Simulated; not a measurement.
Results of a calculation; reference values are marked as such.
Isoelectronic series with 84 electrons, all held in the configuration [Hg] 6p4, which need not be the ground one along the series. Level of theory: Dirac Kohn-Sham, PBE, spin-unpolarised, spherical densities, finite nucleus; open shells fill j = l - 1/2 first; Fermi nuclear charge, rms radius of each element as measured or else 0.836 A^(1/3) + 0.57 fm (a radial shooting solver on a logarithmic mesh with Libxc functionals). Total energies (hartree) and orbital eigenvalues (hartree):

ion    E (hartree)      6p3/2      6p1/2
Po     -22240.4321   -0.17459   -0.26168
Ac5+   -25768.4929   -2.26690   -2.56137
Pu10+  -29645.9535   -5.38459   -5.98867
Es15+  -33902.6598   -9.36581  -10.41434
Rf20+  -38572.2217  -14.16054  -15.83069
Mt25+  -43702.8788  -19.74679  -22.27222
Fl30+  -49355.4273  -26.11449  -29.80545

Timing: 7 timed runs behind this took 0.23 to 0.25 s of wall time each (median 0.25 s), on one thread (processor not recorded).
